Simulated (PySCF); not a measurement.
One of the candidates below gave these computed data.

All candidates are C7H7NS.

| technique | computed result |
| --- | --- |
| 1H NMR | chemical shifts (computed TMS as zero) by class: 11.20 (1 H), 3.95 (2 H), 2.73 (2 H), 2.43 (2 H) ppm [GIAO PBE0/pcSseg-1] |
| NMR, other nuclei | isotropic shieldings of nuclei other than C and H, by class: -33 (1 N), -624 (1 S) ppm [GIAO PBE0/pcSseg-1] |
| UV, first state | lowest singlet excitation: 2.44 eV (508 nm, f = 0.000) [TDDFT PBE0/def2-SVPD] |
| Triplet | lowest triplet excitation (Tamm–Dancoff): 1.91 eV [TDA PBE0/def2-SVPD] |
| UV, strongest line | among the 6 lowest singlet transitions: S5 at 6.19 eV (200 nm, f = 0.199) [TDDFT PBE0/def2-SVPD] |
| Rotational structure | rotational constants A, B, C: 4.593, 0.370, 0.351 GHz [GFN2-xTB] |
| Dipole | 3.03 D [PBE0/def2-SVPD] |
| Polarisability | 109.6 au [PBE0/def2-SVPD] |
| 13C NMR | chemical shifts (computed TMS as zero) by class: 262.2 (1 C), 122.7 (1 C), 91.8 (1 C), 82.9 (1 C), 45.8 (1 C), 20.5 (1 C), 18.8 (1 C) ppm [GIAO PBE0/pcSseg-1] |

Electronic properties: PySCF, gas phase, density fitting. Levels stand in brackets. The structure is a single GFN2-xTB conformer in the gas phase; no vibrational or solvent corrections. NMR classes are plain means over equivalent atoms (diastereotopic ones count apart unless rotation or inversion swaps them), as if these changed places fast.

Question: Which candidate is it?
A. `CC(=S)c1cccnc1`
B. `N#CCCC#CCC=S`
C. `C=Nc1ccccc1S`
D. `C=Nc1ccc(S)cc1`
E. `C=Nc1cccc(S)c1`

Answer: B. It is `N#CCCC#CCC=S`. Numbering: `[N:1]#[C:2][CH2:3][CH2:4][C:5]#[C:6][CH2:7][CH:8]=[S:9]`. Its formula, C7H7NS, gives 5 degrees of unsaturation: 0 rings and 5 π bonds in the structure found. 7 carbons fall into 7 classes; from least to most shielded: thiocarbonyl carbon [C8] (262.2 ppm), nitrile carbon [C2] (122.7 ppm), alkyne carbon [C5] (91.8 ppm), alkyne carbon [C6] (82.9 ppm), propargylic carbon [C7] (45.8 ppm), propargylic carbon [C4] (20.5 ppm), sp3 carbon next to a nitrile [C3] (18.8 ppm). Hydrogen classes from least to most shielded: 1 H on a thiocarbonyl carbon, C8 (11.20 ppm), 2 H on a propargylic carbon, C7 (3.95 ppm), 2 H on a propargylic carbon, C4 (2.73 ppm), 2 H on an sp3 carbon next to a nitrile, C3 (2.43 ppm). The other shieldings belong to: -33 ppm, nitrile nitrogen [N1]; -624 ppm, thiocarbonyl sulfur [S9]. S1 is mainly HOMO→LUMO (weight 0.99); the largest Löwdin shares of the orbital it empties are 0.74 on the thiocarbonyl sulfur, 0.14 on the thiocarbonyl carbon and 0.04 on a propargylic carbon, of the orbital it fills 0.44 on the thiocarbonyl sulfur, 0.41 on the thiocarbonyl carbon and 0.05 on a propargylic carbon. The optimised geometry has point group C1 and is an asymmetric top.

The others, at the same levels:
- `C=Nc1ccccc1S` fails: its computed 13C shifts are 152.4 (1 C), 146.5 (1 C), 146.4 (1 C), 134.4 (1 C), 132.4 (1 C), 128.5 (1 C), 120.4 (1 C) ppm, 1H shifts are 7.95 (1 H), 7.66 (1 H), 7.45 (1 H), 7.41 (1 H), 7.19 (1 H), 7.15 (1 H), 6.71 (1 H) ppm and rotational constant A is 1.778 GHz (against 4.593 GHz).
- `C=Nc1ccc(S)cc1` fails: it has 5 carbon classes against 7; its computed 13C shifts are 153.3 (1 C), 153.0 (1 C), 140.2 (1 C), 131.5 (2 C), 126.4 (2 C) ppm, 1H shifts are 7.67 (1 H), 7.32 (1 H), 7.31 (2 H), 7.08 (2 H), 3.63 (1 H) ppm and rotational constant A is 5.069 GHz (against 4.593 GHz).
- `CC(=S)c1cccnc1` fails: its computed 13C shifts are 256.8 (1 C), 160.2 (1 C), 150.4 (1 C), 145.5 (1 C), 139.8 (1 C), 128.4 (1 C), 39.8 (1 C) ppm, 1H shifts are 9.37 (1 H), 9.10 (1 H), 9.08 (1 H), 7.52 (1 H), 3.50 (3 H) ppm and lowest singlet excitation is 2.15 eV (575 nm, f = 0.000) (against 2.44 eV).
- `C=Nc1cccc(S)c1` fails: its computed 13C shifts are 157.9 (1 C), 154.9 (1 C), 143.7 (1 C), 135.3 (1 C), 127.5 (1 C), 127.1 (1 C), 115.4 (1 C) ppm, 1H shifts are 7.68 (1 H), 7.47 (1 H), 7.39 (1 H), 7.16 (1 H), 7.14 (1 H), 6.46 (1 H), 3.70 (1 H) ppm and lowest singlet excitation is 4.12 eV (301 nm, f = 0.066) (against 2.44 eV).

Each candidate is one conformer, not necessarily the lowest. Dipoles, sizes and rotational constants follow the conformer. The torsions of the flexible species, by atom-mapped SMILES:
- `[N:1]#[C:2][CH2:3][CH2:4][C:5]#[C:6][CH2:7][CH:8]=[S:9]`: C2–C3–C4–C5 180°, C6–C7–C8–S9 -132°
- `[CH2:1]=[N:2][c:3]1[cH:4][cH:5][cH:6][cH:7][c:8]1[SH:9]`: C1–N2–C3–C4 -33°, H–S9–C8–C7 -173°
- `[CH2:1]=[N:2][c:3]1[cH:4][cH:5][c:6]([SH:7])[cH:8][cH:9]1`: C1–N2–C3–C4 -45°, H–S7–C6–C5 -179°
- `[CH3:1][C:2](=[S:3])[c:4]1[cH:5][cH:6][cH:7][n:8][cH:9]1`: C1–C2–C4–C5 -164°
- `[CH2:1]=[N:2][c:3]1[cH:4][cH:5][cH:6][c:7]([SH:8])[cH:9]1`: C1–N2–C3–C4 48°, H–S8–C7–C6 178°

Run times: 9 timed runs behind this (inputs of 16 atoms) took 28 s to 1.9 min of wall time each (median 55 s), on one thread of various AMD EPYC and Arm Neoverse processors (where recorded). Of these: PBE0/pcSseg-1 NMR shielding (5 runs), 28 to 89 s each; TDDFT PBE0/def2-SVPD (3 runs), 41 s to 1.9 min each. The times give a sense of scale, and aren't a controlled comparison. Some hosts were shared, so the times are rough.
